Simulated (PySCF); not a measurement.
**AtI₃ at several levels of theory**

All levels use the PBE0 minimum (singlet; At–I 2.914 Å (×3); I–At–I 120.0° (×3)), basis [At def2-SVP with ECP60, I def2-SVP with ECP28], scalar-relativistic core potentials, density fitting, no spin–orbit coupling, PySCF. For vertical energies the ionised species is a doublet (spins chosen at PBE0 and kept) and the electron-attached one a doublet. Atomisation goes to high-spin ground-configuration atoms, without zero-point energy. Open shells are unrestricted, also as the reference of the correlated levels. A dash marks a value that was not computed or is not defined at that level.

```csv
level,atomisation (kJ/mol),vertical IP (eV),vertical EA (eV),−ε(HOMO) (eV),gap (eV)
PBE0,337,9.02,2.82,7.40,2.98
HF,-65,9.57,2.88,9.09,7.14
MP2,–,8.61,2.24,–,–
PBE,?,?,?,?,?
B3LYP,?,?,?,?,?
r2SCAN,–,8.76,2.73,6.56,1.63
TPSSh,366,8.78,2.68,6.81,2.11
r2SCANh,–,8.94,2.84,6.98,2.22
B97-3,–,8.99,2.72,7.42,3.16
```

Question: Fill in the row of B3LYP.

Answer: atomisation (kJ/mol) 314, vertical IP (eV) 8.84, vertical EA (eV) 2.67, −ε(HOMO) (eV) 7.08, gap (eV) 2.63.

Question: Fill in the row of PBE.

Answer: atomisation (kJ/mol) 421, vertical IP (eV) 8.45, vertical EA (eV) 2.47, −ε(HOMO) (eV) 6.21, gap (eV) 1.41.

Spin contamination in at least one species weakens the values at: HF, MP2.

Without diffuse functions attachment energies tend to come out too low.

Spin–orbit coupling, left out here, can matter for elements this heavy.

Timing: 9 timed runs behind this (inputs of 4 atoms) needed 6.7 to 73 s of wall time each (median 10 s), on 2 threads of Arm Neoverse V1. The hosts were shared with other jobs.
